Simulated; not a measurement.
Coulomb parameter of the 6d shell of the bohrium ion Bh3+ in the model configuration [Rn] 5f14 6d2.5 7s1.5, as a second difference U = [E(n + 0.5) + E(n - 0.5) - 2 E(n)] / (0.5)^2 with all orbitals relaxed. "Bare": the charge of the atom changes with n. "Screened": the 7s shell takes up the change at fixed total charge, which measures U(6d,6d) + U(7s,7s) - 2 U(6d,7s). Calculated with a radial shooting solver on a logarithmic mesh with Libxc functionals: scalar-relativistic Kohn-Sham, BLYP, spin-unpolarised, spherical densities, finite nucleus; Fermi nuclear charge, rms radius 5.97 fm (estimated from 0.836 A^(1/3) + 0.57 fm).

| case | configuration | E - E(n) (eV) |
|---|---|---|
| start | [Rn] 5f14 6d2.5 7s1.5 | 0.000 |
| bare +0.5 | [Rn] 5f14 6d3 7s1.5 | -15.061 |
| bare -0.5 | [Rn] 5f14 6d2 7s1.5 | 17.869 |
| screened +0.5 | [Rn] 5f14 6d3 7s1 | -0.083 |
| screened -0.5 | [Rn] 5f14 6d2 7s2 | 0.211 |

U(bare) = 11.231 eV, U(screened by 7s) = 0.513 eV, against the Slater integral F0(6d,6d) = 13.167 eV with frozen orbitals.

Run times: 5 timed runs behind this took 0.25 s of wall time each, on one thread of Arm Neoverse N1. The hosts were shared, so the times are rough.
